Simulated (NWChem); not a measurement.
|  | SMILES | formula | geometry optimised at |
|---|---|---|---|
| A | [BeH][O]C | CH4BeO | PBE-D3(BJ)/def2-SVP |
| B | [Be]([GeH3])[NH2] | BeGeNH5 | B3LYP/6-31G* (spherical d) |
| C | [Cl][GaH2] | GaH2Cl | B3LYP/6-31G* (spherical d) |
| D | B[AsH2] | BAsH4 | PBE0/def2-SVP |

Problem. Rank by dipole moment, lowest first, as NWChem gives it at MPW1K/def2-TZVP. Flexible species stand in one conformer each, which need not be the lowest.

Solution. D (0.50 D), A (1.52 D), C (2.22 D), B (2.50 D)
